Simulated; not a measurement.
All-electron atom: In II in [Kr] 4d10 5s1.5 6s0.5 (fractional occupations, a model configuration). Calculated with a radial shooting solver on a logarithmic mesh with Libxc functionals: scalar-relativistic Kohn-Sham, r2SCAN, spin-unpolarised, spherical densities, finite nucleus; meta-GGA in the generalised Kohn-Sham scheme; Fermi nuclear charge, rms radius 4.6156 fm.

Unscreened Slater integrals over Kohn-Sham orbitals (eV).

| integral | value |
|---|---|
| F0(6s,6s) | 3.8370 |
| F0(6s,5s) | 4.7826 |
| G0(6s,5s) | 0.24024 |
| F0(6s,4d) | 5.0347 |
| G2(6s,4d) | 0.17509 |
| F0(6s,4p) | 5.0800 |
| G1(6s,4p) | 0.095978 |
| F0(5s,5s) | 10.148 |
| F0(5s,4d) | 12.433 |
| G2(5s,4d) | 1.8228 |
| F0(5s,4p) | 12.794 |
| G1(5s,4p) | 0.80265 |
| F0(4d,4d) | 21.119 |
| F2(4d,4d) | 10.528 |
| F4(4d,4d) | 6.8963 |
| F0(4d,4p) | 23.392 |
| F2(4d,4p) | 11.633 |
| G1(4d,4p) | 14.711 |
| G3(4d,4p) | 9.0179 |
| F0(4p,4p) | 26.513 |
| F2(4p,4p) | 13.921 |

Cost: the run behind this took 0.17 s (wall time) on one thread (processor not recorded).
